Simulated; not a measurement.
Basis-set extrapolation for C$_{3}$H$_{5}$BCl$_{2}$ (`C=CCB(Cl)Cl`) (PBE0-D4/def2-TZVP geometry, frozen core). Multiplicity 1, RHF reference.

```
                       def2-TZVPP    def2-QZVPP
                 HF  -1060.345761  -1060.377010
    MP2 correlation     -0.967405     -1.043660
CCSD(T) correlation     -1.073520       not run
```

Energies in hartree. Use E(X) = E(∞) + A·exp(−7.88·√X) for Hartree–Fock and E(X) = E(∞) + B·X^(−2.97) for correlation, with X = 3 and 4, and add CCSD(T) minus MP2 of the smaller set to the MP2 limit.

Question: What is the CCSD(T) energy at the basis-set limit?

Answer: HF limit: -1060.377010 + (-0.031249) × 0.13774 = -1060.38131. MP2 limit: -1.043660 + (-0.076255) × 0.74074 = -1.10015. Higher-order term: -1.073520 − (-0.967405) = -0.10612. Total: -1061.58758 hartree, 441.9 kJ/mol below CCSD(T)/def2-TZVPP.

Wall times of runs on this molecule (11 atoms): PBE0-D4/def2-TZVPP single point, 3.7 s; CCSD(T)/def2-TZVPP single point, 3.9 min. They ran on 4 threads of Arm Neoverse V2. The hosts were shared, so the times are rough. The program was a development build.
